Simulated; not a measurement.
Results of a calculation; reference values are marked as such.
Correlation energies from several functionals, in hartree. Species: Se4+ [Ar] 3d10 4s2; Rg [Rn] 5f14 6d10 7s1; Ac3+ [Rn]. Code: a radial shooting solver on a logarithmic mesh with Libxc functionals. Model: non-relativistic Kohn-Sham, PBE, spin-polarised, spherical densities, point nucleus. Every spin shell is full or empty, so the densities are truly spherical. Functionals are evaluated on that one density, not self-consistently.

functional     Se4+       Rg     Ac3+
PW92        -2.8619  -12.087  -9.1867
VWN5        -2.8753  -12.133  -9.2230
Chachiyo    -2.8223  -11.967  -9.0911
PBEsol      -1.7127  -8.1628  -6.0658
LYP         -1.5123  -6.1981  -4.7394
AM05        -2.6422  -11.469  -8.6727
TPSS        -1.4987  -7.3429  -5.4239
r2SCAN      -1.5162  -7.4001  -5.4690
B95         -1.8313  -9.1889  -6.7839
Tao-Mo      -1.4306  -7.2214  -5.3099

Run times: 3 timed runs behind this needed 0.16 to 0.36 s of wall time each, on one thread (processor not recorded).
